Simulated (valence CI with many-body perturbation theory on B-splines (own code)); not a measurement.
# Which ion has this spectrum?

A relativistic CI+MBPT calculation for an atom or ion with 15 electrons gives these levels (× 10³ cm⁻¹):

| J | Parity | E | g |
| --- | --- | --- | --- |
| 3/2 | odd | 0.00 | 1.33 |
| 3/2 | even | 2216.1 | 0.78 |
| 5/2 | even | 3596.3 | 1.19 |
| 3/2 | odd | 5488.2 | 1.45 |
| 5/2 | odd | 5597.2 | 1.18 |
| 1/2 | odd | 5747.0 | 0.64 |
| 5/2 | even | 7258.4 | 1.45 |
| 3/2 | even | 7518.9 | 1.13 |
| 1/2 | even | 7559.1 | 1.96 |
| 5/2 | even | 7673.1 | 0.96 |
| 1/2 | even | 7709.1 | 0.25 |
| 3/2 | even | 7717.9 | 0.90 |
| 7/2 | even | 7788.9 | 1.01 |
| 5/2 | even | 8084.8 | 1.14 |

The energies are calculated, and their last digits are not significant.

**Question.** Which is it?
A. Ra73+
B. At70+
C. Po69+
D. Pb67+

**Answer.** B. At70+, ground level (3s^2 3p1/2^2 3p3/2) J=3/2.

The calculation behind this took 2.6 min of wall time on one thread of Arm Neoverse V1. The host was shared with other jobs.
